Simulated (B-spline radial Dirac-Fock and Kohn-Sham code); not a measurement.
# Rf³⁺: N5-O23O23 lines in intermediate coupling

System: rutherfordium as Rf³⁺, 1s2 2s2 2p6 3s2 3p6 3d10 4s2 4p6 4d10 4f14 5s2 5p6 5d10 5f14 6s2 6p6 7s1 (predicted ground configuration).

Model: Dirac-Fock ΔSCF + Breit + QED. Program: a radial atomic solver. The two-hole levels come from diagonalising the Coulomb interaction among the jj configurations; intensities are independent-particle Coulomb rates. Kinetic energies are from the vacuum level. The model has no electron correlation. Open outer shells are spectators and are not coupled to the holes.

| kinetic energy (eV) | J | leading jj holes (weight) | leading LS term (weight) |
| --- | --- | --- | --- |
| 190.4 | 0 | O2O2 (1.00) | ³P0 (0.64) |
| 317.1 | 2 | O2O3 (1.00) | ¹D2 (0.68) |
| 320.4 | 1 | O2O3 (1.00) | ³P1 (1.00) |
| 437.5 | 0 | O3O3 (1.00) | ¹S0 (0.64) |
| 444.2 | 2 | O3O3 (1.00) | ³P2 (0.68) |

The intensity is shared as follows: 317.1 eV 67.8 %, 444.2 eV 18.1 %, 190.4 eV 8.7 %, 320.4 eV 3.2 %, 437.5 eV 2.2 %.

The strongest line, by its leading LS label ¹D2, lies at 317.1 eV. The mean weight of the leading component is 1.00 in jj and 0.73 in LS coupling, so jj labels describe these levels better.

Values without a named source are computed, but for edge energies of neutral atoms, which are taken from tables.
